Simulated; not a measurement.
A set of 12 reactions (substitution), with CCSD(T)/CBS values in kJ/mol:

| reaction | ΔE |
| --- | --- |
| `CCOCCF` + HCl → `FCCCl` + `CCO` | -9.1 |
| `CCOCCF` + `[BH2][AlH][OH]` → `[BH2][AlH][O]C` + `COCCF` | 78.5 |
| `CCCCC(C)CC` + HCl → `CCCCCl` + `CCCC` | 17.7 |
| `C#CCCS` + CH₃OH → `C#COC` + `CCS` | 66.9 |
| `BO[SiH](C)Br` + `[CH3][SnH]([F])[SH]` → `C[S][SnH]([CH3])[F]` + `BO[SiH2]Br` | 73.0 |
| `CC[SiH2][SnH3]` + `C#CCO` → `C#CCOCC` + `[SiH3][SnH3]` | 58.6 |
| `C[O][SnH]([OH])[Br]` + `C[O][GaH][OH]` → `C[O][GaH][O]C` + `[OH][SnH]([OH])[Br]` | 3.8 |
| `C=C(C=O)CC` + `OCO` → `O=COCO` + `C=CCC` | -23.8 |
| `OCC1CO1` + HCl → `ClC1CO1` + CH₃OH | 44.1 |
| `CC#CCC` + `[OH][W]([OH])([OH])([OH])=[S]` → `C[O][W]([OH])([OH])([OH])=[S]` + `CC#CC` | 33.2 |
| `OC[CH2][InH2]` + `O[SiH3]` → `OCO[SiH3]` + `[CH3][InH2]` | 47.5 |
| `[SiH3][CH2][AlH][Cl]` + `O[SiH2]O` → `O[SiH2]OC[SiH3]` + `[AlH2][Cl]` | 140.8 |

Computed with an electronic-structure code on PBE0-D4/def2-TZVP structures; ΔE is electronic, products minus reactants. CCSD(T)/CBS adds triple-zeta CCSD(T) − MP2 to the extrapolated MP2 energy (def2 sets, frozen cores). This one scheme is used for every species. DFT in def2-TZVPP. B3LYP here is the variant with VWN-RPA as its local correlation; programs differ in this. def2 core potentials past Kr. For Br, Ga, In, Sn, W outer-core shells are correlated without core-valence functions, which leaves a few kJ/mol of doubt a bond. Scalar relativity is left out up to krypton. Each species was taken in one conformer, which may not be the lowest. Close contacts that the SMILES don't draw, and that count in the energies: In···O 2.48 Å in `OC[CH2][InH2]`.

(1) Give the mean, mean absolute and largest difference (level minus CCSD(T)/CBS, kJ/mol) for: PBE-D4, B3LYP-D4, ωB97X-V, ωB97M-V, B2PLYP, PBE, r2SCAN, B3LYP, HF/def2-TZVPP, MP2/def2-TZVPP, MP2/def2-QZVPP, SCS-MP2/def2-QZVPP, HF/CBS(def2), CCSD/CBS(def2). (An estimate is asked.)

The largest T1 diagnostic in the set is 0.022, for `[OH][W]([OH])([OH])([OH])=[S]` (customary mark 0.02).

CCSD(T)/CBS is a level of theory with its own doubt, and the functionals carry their triple-zeta basis error, so these figures describe this set and don't rank the functionals.

Results:

(1) The calculation gave: 
| level | mean | mean absolute | largest |
| --- | --- | --- | --- |
| PBE-D4 | -6.9 | 6.9 | -15.8 |
| B3LYP-D4 | -7.7 | 8.1 | -17.8 |
| ωB97X-V | -6.1 | 6.6 | -13.5 |
| ωB97M-V | -3.5 | 4.4 | -9.8 |
| B2PLYP | -6.5 | 6.7 | -14.8 |
| PBE | -8.7 | 8.7 | -18.8 |
| r2SCAN | -5.7 | 6.6 | -15.2 |
| B3LYP | -10.5 | 10.5 | -23.2 |
| HF/def2-TZVPP | -11.1 | 12.0 | -31.1 |
| MP2/def2-TZVPP | 1.4 | 1.9 | 7.1 |
| MP2/def2-QZVPP | 2.4 | 2.8 | 8.5 |
| SCS-MP2/def2-QZVPP | -1.4 | 1.6 | -3.5 |
| HF/CBS(def2) | -11.2 | 12.1 | -31.9 |
| CCSD/CBS(def2) | -0.2 | 1.1 | -2.7 |

Wall times of runs on species here (2 to 26 atoms): PBE-D4/def2-TZVPP single point (44 runs), 0.25 to 8 s each on 2 to 8 threads, plus one NVIDIA H100 GPU for 5 of the runs; wB97X-V/def2-TZVPP single point (44 runs), 0.6 to 20 s each on 2 to 8 threads, plus one NVIDIA H100 GPU for 5 of the runs; MP2/def2-QZVPP single point (36 runs), 3.3 to 47 s each on 2 to 8 threads, plus one NVIDIA H100 GPU for 8 of the runs; PBE0-D4/def2-TZVP vibrational analysis (36 runs), 1.5 s to 5.2 min each on 2 to 8 threads, plus one NVIDIA H100 GPU for 5 of the runs. They ran on various AMD EPYC, Arm Neoverse and Intel Xeon processors (where recorded). Some hosts and some GPUs were shared, so the times are rough. The program was a development build.
